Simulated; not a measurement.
A set of 12 reactions (ligand exchange), with CCSD(T)/CBS values in kJ/mol:

```
                                                                  reaction     ΔE
`NC#C[SiH3]` + `[NH2][Sc]([OH])[OH]` → `[NH2][Sc]([OH])[O][SiH3]` + `C#CN`  -69.8
                     `[F][In]([F])[Cl]` + H₂Se → `[F][In]([F])[SeH]` + HCl  -15.1
                                        `S[Si]Br` + HBr → `Br[Si]Br` + H₂S  -21.0
                           `BN(B)C` + `C=C[SiH2]N` → `BN[SiH2]C=C` + `BNC`  -44.8
                             `CS[Si]N` + `O[SiH3]` → `CS[Si]O[SiH3]` + NH₃  -37.7
      `[NH2][Ti]([OH])([F])[Cl]` + HCl → `[NH2][Ti]([OH])([Cl])[Cl]` + H–F    5.3
                                 `CNP` + `N[SiH2]F` → `F[SiH2]NP` + CH₃NH₂   -0.7
                 `[CH3][In]([SH])[Br]` + NH₃ → `[NH2][In]([SH])[Br]` + CH₄  -21.4
                   `[SiH3][SiH]1[SiH2]S1` + NH₃ → `N[SiH]1[SiH2]S1` + SiH₄  -41.1
                      `F[Si](F)(F)[GeH3]` + CH₃SH → `CS[Si](F)(F)F` + GeH₄  -51.4
                             `B[SiH](F)Cl` + H₂Se → `B[SiH](F)[SeH]` + HCl   20.4
                       `BC[SiH2]CF` + `[SiH3]S` → `BC[SiH2]S[SiH3]` + `CF`  -87.2
```

Isolated molecules relaxed with PBE0-D4/def2-TZVP; ΔE leaves out vibrations. CBS: MP2 limit from def2 TZ/QZ plus the TZ coupled-cluster correction, frozen cores. This one scheme is used for every species. DFT in def2-TZVPP. Elements past krypton have def2 core potentials. For Br, Ge, In, Sc, Se, Ti outer-core shells are correlated without core-valence functions, which leaves a few kJ/mol of doubt a bond. Scalar relativity is left out up to krypton. One conformer a species, not always the lowest. Close contacts that the SMILES don't draw, and that count in the energies: Se···B 2.25 Å in `B[SiH](F)[SeH]`.

(1) Give the mean, mean absolute and largest difference (level minus CCSD(T)/CBS, kJ/mol) for: PBE-D4, PBE0-D4, ωB97X-V, ωB97M-V, B2PLYP, r2SCAN, PBE0, MP2/def2-TZVPP, CCSD/def2-TZVPP, CCSD(T)/def2-TZVPP, HF/def2-QZVPP, MP2/def2-QZVPP, SCS-MP2/def2-QZVPP, CCSD/CBS(def2). (Best estimate.)

The largest T1 diagnostic in the set is 0.024, for `[NH2][Ti]([OH])([Cl])[Cl]` (customary mark 0.02).

CCSD(T)/CBS is a level of theory with its own doubt, and the functionals carry their triple-zeta basis error, so these figures describe this set and don't rank the functionals.

Results:

(1) The program gave:
```csv
level,mean,mean absolute,largest
PBE-D4,1.8,8.4,-29.8
PBE0-D4,1.5,5.5,-17.1
ωB97X-V,3.5,4.2,18.6
ωB97M-V,1.4,3.7,14.2
B2PLYP,1.7,3.8,10.1
r2SCAN,1.5,4.7,13.5
PBE0,3.2,6.4,-14.2
MP2/def2-TZVPP,-2.1,3.7,-8.7
CCSD/def2-TZVPP,2.3,3.6,12.3
CCSD(T)/def2-TZVPP,0.8,1.9,6.5
HF/def2-QZVPP,5.9,15.1,68.1
MP2/def2-QZVPP,-2.6,3.9,-9.0
SCS-MP2/def2-QZVPP,-0.5,2.5,-9.6
CCSD/CBS(def2),1.4,2.6,10.6
```

Wall times of runs on species here (2 to 14 atoms): PBE-D4/def2-TZVPP single point (43 runs), 0.2 to 6 s each on 2 to 4 threads, plus one NVIDIA H100 GPU for one of the runs; wB97X-V/def2-TZVPP single point (43 runs), 0.4 to 19 s each on 2 to 4 threads, plus one NVIDIA H100 GPU for one of the runs; MP2/def2-QZVPP single point (29 runs), 4.1 to 51 s each on 2 to 4 threads, plus one NVIDIA H100 GPU for one of the runs; PBE0-D4/def2-TZVP vibrational analysis (41 runs), 1.2 s to 5.3 min each on 2 to 4 threads, plus one NVIDIA H100 GPU for one of the runs. They ran on various AMD EPYC, Arm Neoverse and Intel Xeon processors (where recorded). Some hosts and some GPUs were shared, so the times are rough. The program was a development build.
